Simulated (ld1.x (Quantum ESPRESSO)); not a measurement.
## Building the ultrasoft potential for indium (In) (PBE, scalar-relativistic).

indium (In), ultrasoft, made with ld1.x (Quantum ESPRESSO) 7.5 (PBE, scalar-relativistic). Core [Kr], reference 4d10 5s2 5p1. Waves: 5s (bound): rcut 2.25, rcutus 2.40 bohr; 5s channel at 3.45 Ry: rcut 2.25, rcutus 2.40 bohr; 5p (bound): rcut 2.45, rcutus 3.25 bohr; 5p channel at 0.75 Ry: rcut 2.45, rcutus 3.25 bohr; 4d (bound): rcut 1.15, rcutus 1.35 bohr; 4d channel at -0.15 Ry: rcut 1.15, rcutus 1.35 bohr. Local part: all-electron potential smoothed inside 1.35 bohr (lloc = -1). Core correction: none. Augmentation charge: PSQ, inside the norm-conserving radii.

All-electron outer shells of the reference configuration (PBE, scalar-relativistic, ld1.x):

```tsv
shell	level (eV)	outermost node (bohr)	outermost maximum (bohr)
4s	-119.66	0.41	0.77
4p	-78.13	0.42	0.82
4d	-18.62	0.40	0.94
5s	-8.21	1.02	2.16
5p	-2.52	1.14	2.85
```

Results:

* Cutoffs needed: 80 Ry and 120 Ry (the cutoffs (Ry, on a coarse ladder) from which the occupation-weighted sum of valence levels, in a spherical-Bessel basis at the reference potential, stays within 10 and 1 mRy of its value at 400 Ry)
* Ghost test: ghost states, extra bound levels that the all-electron valence spectrum of the same l lacks: s at -479.1 eV, p at -37.2 eV; a true bound ghost makes a file unfit for plane-wave use (spherical-Bessel basis up to 400 Ry, 20 bohr box)
* Largest excitation error: -109 meV (all-electron minus pseudo) for 4d9 5s2 5p1, out of 7 test configurations
* Lowest eigenvalue of the overlap operator: 0.09 (s channel)
* Density cutoff estimated by the generator: 395 Ry

Generation and tests took about 2.7 s on one core of a shared server CPU.
